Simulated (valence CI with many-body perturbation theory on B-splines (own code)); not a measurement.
# Hyperfine factors and g values of Og XLVI

Level of theory: configuration interaction combined with many-body perturbation theory (CI+MBPT): five valence electrons over a frozen Dirac-Fock core [Xe] 4f14, a basis of 7 s, 7 p, 8 d, 6 f, 4 g, 1 h functions for each j, with the one-electron correlation potential Σ1 (screened to all orders), the two-electron term Σ2, the three-electron term Σ3, Breit, model QED; selected single and double excitations, second order for the rest, scaled by the run's own slope (own B-spline code, finite nucleus).

The last digits are not significant, and no measured levels were compared; by estimate large intervals hold to a few tenths of a per cent, small ones and those within an open d or f shell to about a per cent. Excitations out of the core, of the other parity, are not computed and may begin above about 148 eV (a cautious bound); beyond it only levels of the ground parity were kept, without lifetimes. The start configuration was taken from a lighter ion of the sequence.

A/g_I is the dipole constant over the nuclear g factor μ/I (μ in nuclear magnetons, uniformly magnetised nucleus), B/Q the quadrupole constant per barn. Both hold the static response of the core; the bare values leave it out. Large factors of s and p1/2 electrons are usually good to 5 to 10 %; those of open d and f shells near neutrality can be off by tens of per cent, and small factors of p3/2, d and f electrons come from cancelling terms and can be off by a factor of two or in sign, in half-filled shells by more. B is blank for J = 1/2, where it vanishes, and for nearly pure S terms. Energies count from the lowest level.

Levels are named by their leading jj configuration (3d3/2^4 stands for four electrons in 3d with j = 3/2), which in mixed levels can hold well under half, so a name can repeat and another be missing. Letters in brackets count levels of one name in rising energy.

```
                      Level  E (cm⁻¹)      g  A/g_I (MHz)  A/g_I bare  B/Q (MHz/b)  B/Q bare
      (5d3/2^4 5d5/2) J=5/2         0  1.228        11000       17000        40100     35200
(5d3/2^3 5d5/2^2) J=5/2 [a]    400900  1.323         2300        8440        11000      9020
(5d3/2^3 5d5/2^2) J=7/2 [a]    433150  1.177        14100       18800        51100     46700
(5d3/2^3 5d5/2^2) J=3/2 [a]    438030  1.115        21100       26600        37400     34100
   (5d3/2^3 5d5/2^2) J=11/2    441560  1.094        21800       26400       -12300    -13300
    (5d3/2^3 5d5/2^2) J=9/2    454760  1.131        18300       23100        47100     42700
(5d3/2^3 5d5/2^2) J=5/2 [b]    465150  1.121        19300       24100        -4620     -3870
(5d3/2^3 5d5/2^2) J=7/2 [b]    476400  1.056        25100       29600       -57600    -52800
    (5d3/2^3 5d5/2^2) J=1/2    478210  1.695       -26400      -16400                       
(5d3/2^3 5d5/2^2) J=3/2 [b]    529650  0.814        45100       47700       -54400    -50000
(5d3/2^2 5d5/2^3) J=5/2 [a]    830080  1.352        -1600        3890         1100      1020
(5d3/2^2 5d5/2^3) J=7/2 [a]    856990  1.213        11000       16100         -208      -182
   (5d3/2^2 5d5/2^3) J=11/2    862330  1.099        21000       25400         84.9       106
(5d3/2^2 5d5/2^3) J=9/2 [a]    865810  1.147        16900       21500        -2030     -1860
(5d3/2^2 5d5/2^3) J=1/2 [a]    875860  0.410        81800       82800                       
   (5d3/2^2 5d5/2^3) J=13/2    880480  1.072        23400       27700        -89.5     -42.7
(5d3/2^2 5d5/2^3) J=3/2 [a]    882790  1.159        16000       20800         -284      -395
(5d3/2^2 5d5/2^3) J=5/2 [b]    884650  1.020        27800       31800        -2530     -2170
(5d3/2^2 5d5/2^3) J=9/2 [b]    903280  1.107        20300       24700          590       562
(5d3/2^2 5d5/2^3) J=7/2 [b]    908440  0.987        30800       34600         -952      -803
(5d3/2^2 5d5/2^3) J=5/2 [c]    911560  1.057        24700       28900         1700      1410
(5d3/2^2 5d5/2^3) J=3/2 [b]    911650  0.872        40700       43800         2560      2470
(5d3/2^2 5d5/2^3) J=1/2 [b]    929460  1.737       -34000      -25800                       
(5d3/2^2 5d5/2^3) J=7/2 [c]    933150  1.031        27000       31100          208       132
(5d3/2^2 5d5/2^3) J=9/2 [c]    957010  1.105        20500       24900         5480      5240
(5d3/2^2 5d5/2^3) J=3/2 [c]    993600  1.182        13700       18700        -4680     -4360
(5d3/2^2 5d5/2^3) J=5/2 [d]   1008700  1.180        14000       18800         4330      4160
  (5d3/2 5d5/2^4) J=5/2 [a]   1294100  1.272         4820        9510       -12700    -10700
  (5d3/2 5d5/2^4) J=7/2 [a]   1322400  1.184        13600       18600       -53400    -48900
  (5d3/2 5d5/2^4) J=3/2 [a]   1328100  1.042        24600       27700       -38300    -35000
     (5d3/2 5d5/2^4) J=11/2   1330900  1.080        22500       26600        12000     13100
      (5d3/2 5d5/2^4) J=9/2   1346000  1.122        18900       23200       -50800    -46200
  (5d3/2 5d5/2^4) J=5/2 [b]   1357900  1.113        19600       23900         7140      6330
  (5d3/2 5d5/2^4) J=7/2 [b]   1366800  1.032        26500       30200        60900     55900
      (5d3/2 5d5/2^4) J=1/2   1379000  1.475       -16600      -13600                       
  (5d3/2 5d5/2^4) J=3/2 [b]   1428100  0.846        43900       47400        57900     53400
            (5d5/2^5) J=5/2   1781400  1.173        13600       17800       -46100    -41100
```

Run time: the run behind this took 7.3 min on one thread of Intel Xeon at 2.3 GHz. The host was shared with other jobs.
